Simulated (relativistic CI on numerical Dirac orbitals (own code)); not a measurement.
# Outline of the computed level scheme of N IV

Method of calculation: Dirac-Coulomb-Breit CI, KLI orbitals optimised for each configuration, a model potential for QED, valence Slater integrals scaled by 0.85, P86 correlation energy added to each configuration (own radial code, finite nucleus).

Configuration list (outside the closed core 1s2): 2s², 2s2p, 2p², 2p3s, 2p3p, 2s3s, 2s3p, 2s3d, 2s4s, 2s4p, 2s4d, 2s4f, 2s5s, 2s5p, 2s5d, 2s5f, 2s5g, 3s², 3s3p, 3p². Levels of other configurations are missing.

The 9 lowest configurations, each with its lowest level: 2s² ¹S0 at 0.0000 eV; 2s2p ³P°0 at 8.4069 eV; 2p² ³P0 at 21.9801 eV; 2s3s ³S1 at 46.6277 eV; 2s3p ¹P°1 at 50.2681 eV; 2s3d ³D1 at 51.9592 eV; 2p3s ³P°0 at 57.7628 eV; 2p3p ¹P1 at 59.8091 eV; 2s4s ¹S0 at 61.2781 eV.

Some strong electric-dipole decays among the levels of these configurations up to 62.1 eV: 2s3d ³D3 at 51.9604 eV → 2s2p ³P°2 at 8.4314 eV (3.1e+10 s⁻¹); 2s3d ³D2 at 51.9596 eV → 2s2p ³P°1 at 8.4143 eV (2.3e+10 s⁻¹); 2s3d ¹D2 at 53.1407 eV → 2s2p ¹P°1 at 16.2250 eV (2.2e+10 s⁻¹); 2s3d ³D1 at 51.9592 eV → 2s2p ³P°0 at 8.4069 eV (1.7e+10 s⁻¹); 2s3p ¹P°1 at 50.2681 eV → 2s² ¹S0 at 0.0000 eV (1.3e+10 s⁻¹); 2s3d ³D1 at 51.9592 eV → 2s2p ³P°1 at 8.4143 eV (1.3e+10 s⁻¹); 2p3p ¹D2 at 62.0799 eV → 2s2p ¹P°1 at 16.2250 eV (1.3e+10 s⁻¹); 2p3p ³P0 at 61.2134 eV → 2s2p ³P°1 at 8.4143 eV (7.8e+09 s⁻¹).

Correlation outside the listed configurations is missing or only estimated. Rates and lifetimes follow the computed energies, as ν³ (E1, M1) or ν⁵ (E2), and can be off by large factors. Over the whole run, shown here or not, 48 excited levels up to 554996 cm⁻¹ could be paired with measured ones (the extract of the measured tables used here holds 58 up to that energy). Computed and measured energies differ by 1260 cm⁻¹ on average and 9826 at most. Of these pairs 2 are doubtful; for the other 46 the mean difference is 986 cm⁻¹ and the largest 3607. Levels without a partner can miss by more.

The 5 pairs that miss most, in cm⁻¹ above the ground level. Purity is the weight of the leading LS term in the computed level. A pair is called doubtful where the pairing or the tabulated value may be wrong.

| Level | Measured | Computed | Miss | Purity (%) | Paired by | Pairing |
| --- | --- | --- | --- | --- | --- | --- |
| 2p² ¹D2 | 188882 | 192490 | +3607 | 99 | term | no doubt found |
| 2s3s ¹S0 | 388855 | 386212 | -2642 | 96 | term | no doubt found |
| 2p3p ³S1 | 498046 | 488219 | -9826 | 73 | term | doubtful: the tabulated value was read from a scan |
| 2p3p ¹S0 | 515570 | 517848 | +2279 | 72 | term | no doubt found |
| 2s4f ¹F°3 | 521863 | 516577 | -5286 | 100 | term | doubtful: the tabulated value was read from a scan |

Measured levels: Moore, Selected Tables of Atomic Spectra, NSRDS-NBS 3, section 4. The table was read from a scan.

Cost: a run of the calculation behind this took 0.68 s on one thread of Arm Neoverse V1. The host was shared with other jobs.
